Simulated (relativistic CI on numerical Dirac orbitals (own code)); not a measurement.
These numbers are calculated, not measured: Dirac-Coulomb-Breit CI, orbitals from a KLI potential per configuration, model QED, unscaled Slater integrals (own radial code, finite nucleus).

The strongest absorption lines from the ground level of an ion, among the configurations computed and to levels below about 48000 eV (vacuum wavelength in nm, gf): 0.03279 (0.66), 0.03280 (1.1), 0.03280 (1.4), 0.03775 (0.77), 0.04984 (3.9), 0.04988 (1.2), 0.08541 (0.84), 0.08646 (0.83).

Task: Which ion is it?
A. Bh C
B. Cf XCI
C. Lv CIX
D. Lv CVII

Result: C. Lv CIX has 8 electrons and the ground level 2s2 2p4 3P_2; the strongest line goes to 2s2 2p3 3d 3D°_3. The pattern of lines fixes the number of electrons, and along that sequence the line energies rise steadily with the charge (about as its square where n changes within one kind of shell, about linearly where n is kept but much faster in heavy ions where fine structure, which grows about as Z⁴, sets the gap, and irregularly where shells cross), which fixes Z. Configurations outside the model, such as inner-shell arrays, can give stronger lines. At this charge energies of transitions that change n are usually good to better than 1 %, and those within a shell (Δn = 0) to a few per cent.

LS names give the leading component of a level, which can be under half, so a name can repeat, a term be missing and a line seem to break the LS rules.

Time and hardware: the calculation behind this took 2.5 s of wall time on one thread (processor not recorded).
